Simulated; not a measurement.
Reactions of CH7BOSi, SMILES `C[SiH2]BO`.

Computed with an electronic-structure code on PBE0-D4/def2-TZVP structures; ΔE is electronic, products minus reactants. CCSD(T)/CBS adds triple-zeta CCSD(T) − MP2 to the extrapolated MP2 energy (def2 sets, frozen cores). This one scheme is used for every species. DFT in def2-TZVPP. def2 core potentials past Kr. For Br, Ge, Sn outer-core shells are correlated without core-valence functions, which leaves a few kJ/mol of doubt a bond. Scalar relativity is left out up to krypton. Each species was taken in one conformer, which may not be the lowest.

```tsv
reaction	PBE-D4 (eV)	PBE0-D4 (eV)	ωB97M-V (eV)	r2SCAN-D4 (eV)
`C[SiH2]BO` + `[F][SnH3]` → `O[BH][SnH2][F]` + `C[SiH3]`	-0.37	-0.33	-0.37	-0.38
`C[SiH2]BO` + `BBr` → `B[SiH2]BO` + `CBr`	1.51	1.58	1.66	1.60
`C[SiH2]BO` + `CCO` → `CCOBO` + `C[SiH3]`	-1.64	-1.69	-1.80	-1.78
`C[SiH2]BO` + `[NH2][ZnH]` → `C[SiH2][NH][ZnH]` + `BO`	-0.78	-0.86	-0.98	-0.93
`C[SiH2]BO` + `F[SiH3]` → `OB[SiH2][SiH2]F` + CH₄	-0.34	-0.27	-0.13	-0.25
`C[SiH2]BO` + `O=[CH][GeH2][Cl]` → `[CH3][GeH]([Cl])[CH]=O` + `OB[SiH3]`	-0.03	-0.03	-0.04	-0.03
```

Problem. Give the CCSD(T)/CBS values in the same order. (Best estimate.)

Solution. Computed: -0.39, 1.66, -1.75, -0.98, -0.15, -0.07 eV.

Largest T1 diagnostic: 0.016, for `[NH2][ZnH]`.

Wall-clock times of runs on species here (4 to 12 atoms): PBE-D4/def2-TZVPP single point (18 runs), 0.3 to 3.5 s each; CCSD(T)/def2-TZVPP single point (16 runs), 0.55 s to 7.1 min each. They ran on 2 to 4 threads of various AMD EPYC, Arm Neoverse and Intel Xeon processors (where recorded). Some hosts were shared with other jobs. The program was a development build.
